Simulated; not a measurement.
```yaml
crystal:
  periodic: [false, false, false]
  atoms:
    - {symbol: C, position_ang: [0.525185, 1.621827, -1.162641]}
    - {symbol: S, position_ang: [1.429077, 0.055485, -0.922587]}
    - {symbol: Zn, position_ang: [0.147863, -1.021193, 0.432519]}
    - {symbol: N, position_ang: [-1.001908, -1.840823, 1.573421]}
    - {symbol: H, position_ang: [1.125756, 2.222220, -1.846171]}
    - {symbol: H, position_ang: [0.413094, 2.170803, -0.228880]}
    - {symbol: H, position_ang: [-0.452154, 1.458868, -1.614340]}
    - {symbol: H, position_ang: [-0.695134, -2.005852, 2.521070]}
    - {symbol: H, position_ang: [-1.491789, -2.661334, 1.247619]}
basis:
  gaussian: {orbitals: def2-TZVPPP}
hamiltonian: {xc: {name: HF}}
correlation: {method: ccsd, electrons: outside_noble_gas}
scf: {lower_state_search: off}
```

```sh
$ dft run in.yaml --threads 4 --pin off --events-out ev --progress --plain --max-ram 10444MiB
```

It prints (some lines left out):

```
Error: <dir> can't be read: No such file or directory (os error 2)
```
